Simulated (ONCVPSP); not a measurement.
# Scattering properties, ONCV potential for Cm (Z = 96)

```
Element                 : curium
Generator               : ONCVPSP 4.0.1
Type                    : optimised norm-conserving Vanderbilt (ONCV)
Functional              : PBE
Relativity              : scalar-relativistic
Frozen core             : [Xe] 4f14 5d10
Valence charge          : 18
Reference configuration : 5f7 6s2 6p6 6d1.5 7s1.5
Partial waves           : 6s+7s: rc 2.10 bohr, ncon 4, nbas 9, qcut 5.5 1/bohr, 2 projectors; 6p: rc 2.85 bohr, ncon 3, nbas 6, qcut 3.9 1/bohr, 2 projectors, debl 2.7 Ha; 6d: rc 3.40 bohr, ncon 3, nbas 8, qcut 4.3 1/bohr, 2 projectors, debl 2.4 Ha; 5f: rc 1.00 bohr, ncon 4, nbas 7, qcut 9.9 1/bohr, local
Local potential         : the f channel
Core correction         : polynomial model core, fcfact 0.25
```

The phase is arctan(r·R′/R) of the radial function R(r), unwrapped; energies in Ha, scanned from -4 to 5 Ha. A pole is an energy at which the radial function vanishes at the test radius. The pseudo phase is shifted by a multiple of π to meet the all-electron one at the reference energy, and phase errors are pseudo minus all-electron; the curves can meet again beyond the range given. Levels narrower than the energy grid can be missing from the lists of poles. Where the grid stepped over a known ghost or core level, its pole and its step of π were put in at the level’s energy.

```json
{"channel": "s", "radius (bohr)": "2.13", "reference energy (Ha)": "-0.16", "poles, all-electron": "-1.74, 4.51", "poles, pseudo": "-1.74, 3.66", "unbroken range about the reference energy with phases within 0.05 rad": "below 3.6", "phase error 1 Ha above the reference energy (rad)": "-0.007"}
{"channel": "p", "radius (bohr)": "2.89", "reference energy (Ha)": "-0.94", "poles, all-electron": "-0.83, 2.25", "poles, pseudo": "-3.87, -0.83, 2.24", "unbroken range about the reference energy with phases within 0.05 rad": "-3.9 to 3.5", "phase error 1 Ha above the reference energy (rad)": "-0.006"}
{"channel": "d", "radius (bohr)": "3.46", "reference energy (Ha)": "-0.07", "poles, all-electron": "0.19, 2.22", "poles, pseudo": "0.19, 2.22", "unbroken range about the reference energy with phases within 0.05 rad": "below 2.7", "phase error 1 Ha above the reference energy (rad)": "+0.011"}
{"channel": "f", "radius (bohr)": "1.01", "reference energy (Ha)": "-0.24", "poles, all-electron": "none", "poles, pseudo": "none", "unbroken range about the reference energy with phases within 0.05 rad": "the whole range", "phase error 1 Ha above the reference energy (rad)": "+0.001"}
```

Note: ghosts flagged at negative energy: s at -633.1 eV, p at -105.3 eV; GHOST(+) flagged for d at 73.1 eV, s at 107.1 eV. A true bound ghost makes a file unfit for plane-wave use.

Phases in the d channel:

| E (Ha) | all-electron | pseudo |
| --- | --- | --- |
| -3.98 | 1.456 | 1.456 |
| -3.50 | 1.447 | 1.447 |
| -3.02 | 1.436 | 1.436 |
| -2.54 | 1.421 | 1.421 |
| -2.06 | 1.401 | 1.401 |
| -1.58 | 1.371 | 1.371 |
| -1.10 | 1.316 | 1.316 |
| -0.62 | 1.169 | 1.169 |
| -0.14 | -0.636 | -0.636 |
| 0.34 | -1.694 | -1.694 |
| 0.82 | -2.519 | -2.512 |
| 1.30 | -4.419 | -4.418 |
| 1.78 | -4.631 | -4.630 |
| 2.26 | -4.720 | -4.720 |
| 2.74 | -4.802 | -4.801 |
| 3.22 | -4.989 | -4.982 |
| 3.70 | -7.098 | -7.007 |
| 4.18 | -7.689 | -7.678 |
| 4.66 | -7.784 | -7.778 |

Time and hardware: the ONCVPSP run behind this needed 5 s of wall time on one thread (processor not recorded).
